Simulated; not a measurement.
Values are calculated unless marked as measured or tabulated.
Br, configuration [Ar] 3d10 4s2 4p5 (the NIST ground configuration). Code: a radial shooting solver on a logarithmic mesh with Libxc functionals. Model: scalar-relativistic Kohn-Sham, LDA (Slater exchange, Perdew-Zunger correlation), spin-polarised, spherical densities, finite nucleus; open shells are filled with parallel spins first; Fermi nuclear charge, rms radius 4.1629 fm.

Local quantities along the radius. ELF = 1/(1 + alpha^2) is the electron localisation function; alpha = (tau - tau_W)/tau_unif compares the Pauli kinetic energy density with that of the uniform gas (summed over spins); s = |grad rho|/(2 (3 pi^2)^(1/3) rho^(4/3)) is the reduced gradient; -r V(r) is the screened charge that the Kohn-Sham potential of spin up presents (atomic units); r v_xc is r times the local exchange-correlation potential of spin up (hartree bohr). tau is taken from the large components.

r (bohr)    ELF    alpha       s  -r V(r)    r v_xc
0.003245  1.000  0.02092  0.4836    34.52  -0.09717
0.004225  0.999  0.02260  0.4714    34.37   -0.1230
0.005546  0.999  0.02538  0.4675    34.17   -0.1556
0.00728   0.999  0.02982  0.4721    33.91   -0.1950
0.009555  0.999  0.03710  0.4859    33.57   -0.2414
0.01254   0.998  0.04962  0.5106    33.13   -0.2940
0.01646   0.995  0.07275  0.5485    32.58   -0.3507
0.02161   0.986   0.1196  0.6026    31.87   -0.4073
0.02836   0.952   0.2245  0.6725    31.00   -0.4581
0.03693   0.822   0.4649  0.7396    29.97   -0.4964
0.04848   0.504   0.9913  0.7383    28.68   -0.5262
0.06363   0.301    1.525  0.5553    27.15   -0.5658
0.08352   0.402    1.219  0.3271    25.36   -0.6444
0.1096    0.676   0.6919  0.3073    23.31   -0.7539
0.1439    0.789   0.5178  0.4353    21.00   -0.8424
0.1889    0.645   0.7422  0.6003    18.50   -0.8660
0.2479    0.287    1.578  0.5572    15.84   -0.8549
0.3228    0.347    1.371  0.2453    13.17   -0.9314
0.4237    0.691   0.6683  0.2642    10.43    -1.083
0.5562    0.775   0.5393  0.4661    7.925    -1.148
0.73      0.610   0.7988  0.7370    5.882    -1.066
0.9582    0.246    1.749  0.8768    4.290   -0.9231
1.258     0.293    1.554  0.5527    3.077   -0.8963
1.651     0.727   0.6130  0.5531    2.151   -0.9512
2.167     0.805   0.4927  0.8432    1.456   -0.9339
2.822     0.664   0.7108   1.338   0.9939   -0.8188
3.704     0.335    1.409   2.352   0.6714   -0.6318
4.861     0.068    3.702   4.797   0.4279   -0.4223
6.381     0.005    14.14   11.97   0.2351   -0.2347

On this mesh the ELF has minima near r = 0.064, 0.28, 1.1 bohr, which separate the shells, and maxima near 0.14 (0.79), 0.56 (0.77), 2.2 (0.80).

Self-consistent cycle (total energy in hartree, residual of the potential): 1: -2601.907295, 3e+00; 2: -2602.779163, 2e+00; 3: -2603.083685, 4e-01; 4: -2603.097538, 1e-01; 5: -2603.098725, 4e-02; 6: -2603.098838, 1e-02; 7: -2603.098854, 5e-05; 8: -2603.098853, 4e-04; 9: -2603.098853, 2e-06; 10: -2603.098853, 5e-07; 11: -2603.098853, 7e-08; 12: -2603.098853, 1e-08; 13: -2603.098853, 6e-09.

Timing: the run behind this needed 0.16 s of wall time on one thread of Arm Neoverse V1. The host was shared with other jobs, which can slow a run.
